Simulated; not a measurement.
`[SiH3]C[S][GaH2]` + `C=CNCF` → `C=C[NH][GaH2]` + `FCSC[SiH3]`  (formal exchange of groups at a Ga–S bond)

Calculated with an electronic-structure code (gas phase, PBE0-D4/def2-TZVP geometries, no zero-point term in ΔE). CCSD(T)/CBS is the MP2 limit (def2-TZVPP, def2-QZVPP) plus CCSD(T) − MP2 in def2-TZVPP, frozen cores. DFT in def2-TZVPP. For Ga outer-core shells are correlated without core-valence functions, which leaves a few kJ/mol of doubt a bond. Scalar relativity is left out up to krypton. One conformer a species, not always the lowest.

| species | r2SCAN energy (Eh) |
| --- | --- |
| `[SiH3]C[S][GaH2]` | -2654.81340 |
| `C=CNCF` | -272.46519 |
| `C=C[NH][GaH2]` | -2059.37298 |
| `FCSC[SiH3]` | -867.88859 |

Q: Work out ΔE.

A: ΔE = (-2059.37298) + (-867.88859) − (-2654.81340) − (-272.46519) = 0.01702 Eh = +44.7 kJ/mol. CCSD(T)/CBS gives +42.9 kJ/mol.

Largest T1 diagnostic among the species: 0.014.

In def2-TZVPP, CCSD(T) changes the Hartree–Fock value by −9.0 kJ/mol (the triples alone add −1.0 kJ/mol) and MP2 changes it by −10.1 kJ/mol. From PBE to PBE0 (25 % exact exchange), in def2-TZVPP and without D4, ΔE moves by +5.0 kJ/mol.

Wall-clock times of runs on species here (10 to 12 atoms): PBE0-D4/def2-TZVPP single point (4 runs), 1.9 to 6 s each on 2 to 4 threads; PBE0-D4/def2-TZVP vibrational analysis, 2.2 min on 4 threads. They ran on various AMD EPYC and Arm Neoverse processors (where recorded). Some hosts were shared, and the program was a development build.
